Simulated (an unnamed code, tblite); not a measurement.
Cost and result up the ladder for In₁₀As₁₁H₂₈⁺, a nanocrystal cut from wurtzite InAs (hydrogen-capped) (49 atoms). The state is a singlet with charge 1. Geometry: PBE-D4/def2-SVP.

Cartesian coordinates in Å:
```
As 2.785 -2.709 -2.235
In 3.103 -1.278 -4.630
As 1.045 -3.518 1.924
In 2.294 -2.369 4.051
In 1.107 -2.043 -0.262
As 1.679 0.524 0.200
As 1.202 0.550 -3.890
In 1.932 2.202 -1.926
As 0.424 -0.287 4.185
In 0.067 1.372 2.123
As 0.695 3.919 2.600
As 0.062 4.010 -1.288
In 0.807 5.872 0.570
In -1.206 -5.053 2.090
As -1.270 -1.793 -1.450
In -1.227 -0.513 -3.817
As -2.890 -2.838 2.207
In -3.253 -1.086 0.209
As -2.310 1.313 0.965
As -2.797 1.595 -3.117
In -2.449 3.205 -0.964
H 4.115 -2.905 -1.511
H 2.503 -4.190 -2.478
H 4.652 -0.544 -4.422
H 2.372 -2.323 -5.796
H 2.094 -4.549 1.497
H 3.658 -1.475 3.466
H 1.973 -3.319 5.456
H 3.030 0.470 0.914
H 1.098 1.482 -5.100
H 3.540 2.846 -2.049
H 0.658 0.656 5.362
H -0.987 -0.712 4.586
H 2.000 3.795 3.383
H -0.183 4.306 3.787
H -0.073 4.828 -2.574
H 2.507 6.134 0.426
H -0.576 6.847 0.920
H -1.268 -5.736 3.674
H -1.538 -5.635 0.492
H -1.633 -3.236 -1.802
H -1.837 -1.401 -5.172
H -2.645 -1.985 3.450
H -4.307 -3.268 2.584
H -4.836 -0.999 -0.496
H -3.267 1.807 2.050
H -2.884 2.523 -4.327
H -4.255 1.138 -3.139
H -3.712 4.367 -0.728
```

The unnamed code on 11 threads of AMD EPYC 7R13 on a shared host and a whole NVIDIA H100 80GB HBM3; xTB runs through tblite. Times are rough, summed over both states, and most runs start from the orbitals of an earlier one. PBE0-D4/def2-TZVP serves as the yardstick here, not as an exact answer. The other state is a triplet.

In the def2 sets In takes a core potential; there is no spin–orbit coupling. The xTB rows come from tblite. Single mean-field runs in def2-TZVP are fitted with def2-universal-jkfit. HOMO above LUMO, or a gap near zero within one spin, warns that the state may not be the lowest or that an electron is smeared out.

xTB has no spin-polarisation term.

| level | functions | vertical triplet (eV) | difference from PBE0-D4/def2-TZVP (eV) | remarks |
| --- | --- | --- | --- | --- |
| PBE-D4/def2-TZVP (with forces) | 1196 | 3.11 | -0.70 | gap within one spin near zero (triplet) |
| PBE0-D4/def2-TZVP | 1196 | 3.82 | 0.00 | – |
| GFN2-xTB | 217 | 2.64 | -1.18 | – |
| GFN1-xTB | 245 | 2.53 | -1.29 | – |

(1) Estimate how long each takes.

## Answers

(1) PBE-D4/def2-TZVP (with forces) 27 s; PBE0-D4/def2-TZVP 76 s. On shared hardware such times vary by a factor of up to 3.

Wall-clock times with 49 atoms in the input: PBE-D4/def2-TZVP single point in the unnamed code (2 runs), 8 to 19 s each on one NVIDIA H100 GPU, with 11 threads; PBE0-D4/def2-TZVP single point in the unnamed code (2 runs), 11 to 65 s each on one NVIDIA H100 GPU, with 11 threads. They ran on 11 threads of AMD EPYC 7R13, plus one NVIDIA H100 GPU. Each time covers all that its run computed. The machines were shared, and the unnamed code was a development build.
